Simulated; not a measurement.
Species: the mendelevium ion Md+. Configuration: [Rn] 5f12 6d1 7s1 (not the ground configuration).

Calculated with a radial shooting solver on a logarithmic mesh with Libxc functionals: scalar-relativistic Kohn-Sham, SCAN, spin-polarised, spherical densities, finite nucleus; open shells are filled with parallel spins first (spin-orbit coupling, left out, can overturn this in heavy ions); meta-GGA in the generalised Kohn-Sham scheme; Fermi nuclear charge, rms radius 5.89 fm (estimated from 0.836 A^(1/3) + 0.57 fm).

Energy parts (Ry):
total: -71226.3691
kinetic: 87521.4365
electron-nucleus: -183703.1335
Hartree: 26079.0429
exchange-correlation: -1123.7150

Orbitals (lengths in bohr, moments of r in powers of bohr; r(max) is where P^2 peaks; r(90%) holds 90 % of the orbital's charge):
orbital  occ.  eigenvalue (Ry)  r(90%)    r(max)
1s up       1        -10758.03  0.0221  0.006773
1s down     1        -10758.03  0.0221  0.006773
2s up       1        -2091.103  0.0777   0.04151
2s down     1        -2091.100  0.0777   0.04151
2p up       3        -1672.647  0.0779   0.03659
2p down     3        -1672.644  0.0779   0.03659
3s up       1        -545.1123   0.188    0.1183
3s down     1        -545.0932   0.188    0.1183
3p up       3        -431.0364   0.202    0.1235
3p down     3        -431.0138   0.202    0.1235
3d up       5        -345.7840   0.190    0.1017
3d down     5        -345.7625   0.190    0.1017
4s up       1        -147.3591   0.392    0.2626
4s down     1        -147.3423   0.392    0.2626
4p up       3        -110.1542   0.432    0.2851
4p down     3        -110.1399   0.432    0.2851
4d up       5        -77.51167   0.457    0.2877
4d down     5        -77.49374   0.457    0.2877
4f up       7        -44.81808   0.459    0.2460
4f down     7        -44.78955   0.459    0.2461
5s up       1        -34.71023   0.784    0.5335
5s down     1        -34.62092   0.783    0.5333
5p up       3        -22.79495   0.894    0.5989
5p down     3        -22.68267   0.894    0.5983
5d up       5        -11.52914    1.05    0.6650
5d down     5        -11.41035    1.05    0.6643
5f up       7         -1.30191    1.66    0.7990
5f down     5         -1.19546    1.66    0.8015
6s up       1         -5.35301    1.75     1.118
6s down     1         -5.28372    1.74     1.116
6p up       3         -2.66193    2.29     1.364
6p down     3         -2.56605    2.25     1.361
6d up       1         -0.61183    4.14     2.016
7s up       1         -0.85218    4.66     2.848

The highest occupied level is 6d up at -8.324 eV. Summed over all electrons, <r^2> = 68.91 bohr^2, which gives a Langevin (diamagnetic) susceptibility term of -54.6 x 10^-6 cm^3/mol. The electron density at the nucleus is 1.495e+07 e/bohr^3 (large components only). Spin moment in Bohr magnetons: 4. The density falls to 0.001 e/bohr^3 at r = 4.44 bohr. The spin density at the nucleus is 394.7 e/bohr^3 (1s 1.3, 2s -2.6, 3s -11.6, 4s 14.4, 5s -52.8, 6s -7.5, 7s 453.4).

Empty levels of this run are not shown, since the potential may be unsettled where no density lies.

Cost: the run behind this took 0.31 s (wall time) on one thread (processor not recorded).
